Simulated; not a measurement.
Reactions of CH4GeOSe, SMILES `O=[CH][GeH2][SeH]`.

Computed with an electronic-structure code on PBE0-D4/def2-TZVP structures; ΔE is electronic, products minus reactants. CCSD(T)/CBS adds triple-zeta CCSD(T) − MP2 to the extrapolated MP2 energy (def2 sets, frozen cores). This one scheme is used for every species. DFT in def2-TZVPP. For Ge, Se outer-core shells are correlated without core-valence functions, which leaves a few kJ/mol of doubt a bond. Scalar relativity is left out up to krypton. Each species was taken in one conformer, which may not be the lowest.

| reaction | CCSD(T)/CBS(def2) (kJ/mol) |
| --- | --- |
| `O=[CH][GeH2][SeH]` + `C[SiH](O)Cl` → `O=CC[SiH](O)Cl` + `[GeH3][SeH]` | -9 |
| `O=[CH][GeH2][SeH]` + `B1[SiH2]S1` → `[SeH][SiH]1BS1` + `O=[CH][GeH3]` | -5 |
| `O=[CH][GeH2][SeH]` + `CBCl` → `CB(Cl)[SeH]` + `O=[CH][GeH3]` | ? |
| `O=[CH][GeH2][SeH]` + `N=C([SiH3])[SiH3]` → `O=[CH][GeH2][SiH3]` + `N=C([SiH3])[SeH]` | ? |
| `O=[CH][GeH2][SeH]` + `C1N[SiH2]O1` → `O=CN1CO[SiH2]1` + `[GeH3][SeH]` | -71 |
| `O=[CH][GeH2][SeH]` + PH₃ → `P[SeH]` + `O=[CH][GeH3]` | 47 |
| `O=[CH][GeH2][SeH]` + `[AlH2][CH2]Cl` → `Cl[CH2][AlH][SeH]` + `O=[CH][GeH3]` | -75 |
| `O=[CH][GeH2][SeH]` + `BF` → `FB[SeH]` + `O=[CH][GeH3]` | -12 |
| `O=[CH][GeH2][SeH]` + `OC=S` → `OC(=S)[SeH]` + `O=[CH][GeH3]` | ? |

Task: Fill in the missing values. (Best estimate.)

Result: Computed: `O=[CH][GeH2][SeH]` + `CBCl` → `CB(Cl)[SeH]` + `O=[CH][GeH3]`: -12.3 kJ/mol; `O=[CH][GeH2][SeH]` + `N=C([SiH3])[SiH3]` → `O=[CH][GeH2][SiH3]` + `N=C([SiH3])[SeH]`: +45.3 kJ/mol; `O=[CH][GeH2][SeH]` + `OC=S` → `OC(=S)[SeH]` + `O=[CH][GeH3]`: +69.6 kJ/mol.

Largest T1 diagnostic: 0.018, for `OC=S`.

Wall-clock times of runs on species here (4 to 11 atoms): PBE0-D4/def2-TZVPP single point (22 runs), 0.3 to 5.5 s each; PBE0-D4/def2-TZVP relaxation (22 runs), 1.9 s to 3.8 min each; PBE0-D4/def2-TZVP vibrational analysis (16 runs), 2.1 s to 3.5 min each; CCSD(T)/def2-TZVPP single point (22 runs), 0.8 s to 9.1 min each. They ran on 2 to 4 threads of various Arm Neoverse and Intel Xeon processors (where recorded). Some hosts were shared, and the program was a development build.
